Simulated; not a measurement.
`CN(C)N` + `COB(N)O` → `COB(N)OC` + `CNN`  (substitution at a C–N bond)

Isolated molecules relaxed with PBE0-D4/def2-TZVP; ΔE leaves out vibrations. CBS: MP2 limit from def2 TZ/QZ plus the TZ coupled-cluster correction, frozen cores. This one scheme is used for every species. DFT in def2-TZVPP. Each species was taken in one conformer, which may not be the lowest.

`CN(C)N`:

```xyz
12

C    -1.017   -0.057   -0.914
N    -0.359   -0.044    0.370
C     0.851   -0.831    0.364
N    -0.134    1.294    0.757
H    -1.271   -1.085   -1.183
H    -0.386    0.362   -1.719
H    -1.931    0.533   -0.852
H     1.607   -0.435   -0.341
H     1.289   -0.844    1.364
H     0.625   -1.861    0.078
H     0.009    1.313    1.759
H     0.717    1.656    0.317
```

`COB(N)O`:

Cartesian coordinates in Å:
```
C 0.561 -1.197 -0.871
O -0.635 -0.546 -0.533
B -0.636 0.529 0.325
N 0.531 1.050 0.919
O -1.842 1.118 0.612
H 1.052 -1.623 0.013
H 0.323 -2.012 -1.555
H 1.262 -0.520 -1.373
H 1.453 0.687 0.769
H 0.489 1.837 1.541
H -2.559 0.677 0.151
```

`COB(N)OC`:

Cartesian coordinates in Å:
```
C 0.722 -1.432 1.252
O 0.170 -0.228 0.787
B -0.043 -0.024 -0.554
N 0.269 -0.981 -1.544
O -0.583 1.167 -0.957
C -0.910 2.154 -0.007
H 0.799 -1.373 2.338
H 1.726 -1.599 0.844
H 0.090 -2.291 0.998
H 0.099 -0.793 -2.515
H 0.666 -1.881 -1.356
H -1.656 1.793 0.707
H -0.029 2.479 0.554
H -1.320 3.008 -0.547
```

`CNN`:

Z-matrix (Å, degrees):
```
C
N 1 1.445
H 1 1.093 2 108.8
H 1 1.102 2 114.0 3 121.0
H 1 1.091 2 109.0 3 -118.4
N 2 1.412 1 110.6 3 -178.7
H 2 1.015 1 109.7 3 -55.4
H 6 1.017 2 112.5 1 83.6
H 6 1.011 2 108.7 1 -156.0
```

```json
{"level": "ωB97X-V", "ΔE (kJ/mol)": "42.1"}
{"level": "PBE", "ΔE (kJ/mol)": "44.2"}
{"level": "HF/def2-TZVPP", "ΔE (kJ/mol)": "32.9"}
{"level": "SCS-MP2/def2-QZVPP", "ΔE (kJ/mol)": "46.3"}
```

Task: What does CCSD(T)/CBS give? (Best estimate.)

Result: the program gave: +46.7 kJ/mol. The listed levels differ from it by -4.6, -2.5, -13.8, -0.4 kJ/mol.

Largest T1 diagnostic among the species: 0.011.

In def2-TZVPP, CCSD(T) changes the Hartree–Fock value by +13.9 kJ/mol (the triples alone add +2.1 kJ/mol) and MP2 changes it by +19.2 kJ/mol.

CCSD(T)/CBS has its own doubt, a few kJ/mol and more with outer-core shells, so smaller differences from it don't rank the levels.

Wall-clock times of runs on species here (9 to 14 atoms): PBE0-D4/def2-TZVPP single point (4 runs), 1.9 to 2.7 s each on 2 to 8 threads; wB97X-V/def2-TZVPP single point (4 runs), 5.5 to 7 s each on 2 to 8 threads; PBE0-D4/def2-TZVP relaxation (4 runs), 13 to 76 s each on 2 to 8 threads, plus one NVIDIA H100 GPU for one of the runs; CCSD(T)/def2-QZVPP single point, 47 s on one NVIDIA H100 GPU, with 2 threads; CCSD(T)/def2-TZVPP single point (4 runs), 9 s to 4.2 min each on 2 to 8 threads, plus one NVIDIA H100 GPU for one of the runs; PBE0-D4/def2-TZVP vibrational analysis (3 runs), 61 s to 2.2 min each on 2 to 8 threads. They ran on AMD EPYC 7R13 or Arm Neoverse V1 (where recorded). Some hosts and some GPUs were shared, and the program was a development build.
